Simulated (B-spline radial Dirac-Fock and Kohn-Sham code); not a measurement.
## Relativistic shifts of the levels of Hs¹⁰⁴⁺

System: the Hs¹⁰⁴⁺ ion in the configuration 1s2 2s2 (predicted ground configuration).

Both columns are ΔSCF binding energies of the configuration average from a B-spline atomic structure program: non-relativistic Hartree-Fock with a point nucleus, and Dirac-Fock with a finite nucleus and the Coulomb interaction alone, averaged over the two j levels with weights 2j+1.

| shell | Hartree-Fock (eV) | Dirac-Fock (eV) | shift (eV) | shift (%) |
| --- | --- | --- | --- | --- |
| 1s | 155706.9 | 191173.6 | +35466.75 | +22.78 |
| 2s | 38075.4 | 49212.5 | +11137.06 | +29.25 |

Relativity binds 1s, 2s more strongly, among those listed most of all 2s in relative terms.

Values without a named source are computed, but for edge energies of neutral atoms, which are taken from tables.
